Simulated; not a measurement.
`C[CH2][In]([F])[Cl]` + `B1CN1` → `CC1BN1` + `[CH3][In]([F])[Cl]` at 600 K and 1 bar (formal exchange of groups at a C–C bond).

Program: an electronic-structure code. Geometries: PBE0-D4/def2-TZVP. ΔE: electronic, gas phase. CCSD(T)/CBS adds triple-zeta CCSD(T) − MP2 to the extrapolated MP2 energy (def2 sets, frozen cores). This one scheme is used for every species. Elements past krypton have def2 core potentials. For In outer-core shells are correlated without core-valence functions, which leaves a few kJ/mol of doubt a bond. Each species was taken in one conformer, which may not be the lowest.

| species | CCSD(T)/CBS energy (Eh) | H − E (kJ/mol) | S (J/(mol·K)) |
| --- | --- | --- | --- |
| `C[CH2][In]([F])[Cl]` | -828.58684 | 240.6 | 486.9 |
| `B1CN1` | -119.91915 | 176.3 | 306.2 |
| `CC1BN1` | -159.18282 | 262.9 | 360.2 |
| `[CH3][In]([F])[Cl]` | -789.33016 | 152.3 | 437.8 |

H − E and S are ideal-gas, rigid-rotor, harmonic terms from PBE0-D4/def2-TZVP, for one conformer and one mirror image of each species. 1 Eh = 2625.50 kJ/mol, R = 8.31446 J/(mol·K).

Task: By hand: ΔE, ΔH, ΔS and ΔG.

Result: ΔE = (-159.18282) + (-789.33016) − (-828.58684) − (-119.91915) = -0.00699 Eh = -18.4 kJ/mol. Δ(H − E) = 262.9 + 152.3 − 240.6 − 176.3 = -1.7, so ΔH = -20.1 kJ/mol. ΔS = 360.2 + 437.8 − 486.9 − 306.2 = 4.9 J/(mol·K). ΔG = -20.1 − 600 × (4.9)/1000 = -23.0 kJ/mol.

Task: By hand: the equilibrium constant, and the temperature at which ΔG would vanish if ΔH and ΔS stayed fixed.

Result: log₁₀ K = −ΔG/(RT ln 10) = 2.0. ΔH and −TΔS have one sign here, so there is no such temperature. One of them is within its doubt of zero, so this could turn.

The number of gas molecules stays the same, so ΔS is small and ΔH decides. A doubt of 5 kJ/mol in ΔE shifts log₁₀ K by 0.4 here. Other conformers and mirror images would add mixing entropy, several J/(mol·K) or more a flexible species. Modes under 60 cm⁻¹, often nearly free rotors, make the harmonic entropy too high. These are equilibria of isolated gas molecules and say nothing of rates. Largest T1 diagnostic: 0.014 (customary marks: 0.02 for closed shells, 0.045 for open ones).

Wall times of runs on species here (7 to 10 atoms): PBE0-D4/def2-TZVP relaxation (4 runs), 7 to 91 s each; PBE0-D4/def2-TZVP vibrational analysis (4 runs), 29 s to 3.2 min each. They ran on 2 to 4 threads of various Arm Neoverse and Intel Xeon processors (where recorded). Some hosts were shared, so the times are rough. The program was a development build.
